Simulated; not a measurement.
Results of a calculation; reference values are marked as such.
Fractional charge and spin in the 6d shell of neptunium: the spin-up occupation runs from 0 to 1 and the spin-down occupation from 0 to 1; the fullest corner is Np, [Rn] 5f(up 2, down 2) 7s(up 0.5, down 0.5) 6d(up 1, down 1). Level of theory: scalar-relativistic Kohn-Sham, PBEsol, spin-polarised, spherical densities, point nucleus (a radial shooting solver on a logarithmic mesh with Libxc functionals). Energy (eV) minus the two flat planes that join the four corners (they meet along the diagonal where the two added fractions sum to one electron); zero is where a piecewise linear energy would lie.

down \ up       0    0.25     0.5    0.75       1
0           0.000  -0.683  -0.901  -0.669   0.000
0.25       -0.683  -0.861  -0.592   0.109  -0.554
0.5        -0.901  -0.592   0.146  -0.485  -0.724
0.75       -0.669   0.109  -0.485  -0.691  -0.530
1           0.000  -0.554  -0.724  -0.530   0.000

Corners above the fullest one (they belong to Np+ and the next ion): (up 1, down 0) 4.591 eV, (up 0, down 1) 4.591 eV, (up 0, down 0) 16.304 eV. With half an added electron in each spin the energy lies 0.146 eV from the planes, and with half an added electron in spin up alone -0.901 eV. The planes are only a guide here: the flat-plane condition holds for ground states with one frontier orbital, while this shell is degenerate and averaged over m.

Cost: 15 timed runs behind this needed 0.38 to 3 s of wall time each (median 0.4 s), on one thread (processor not recorded).
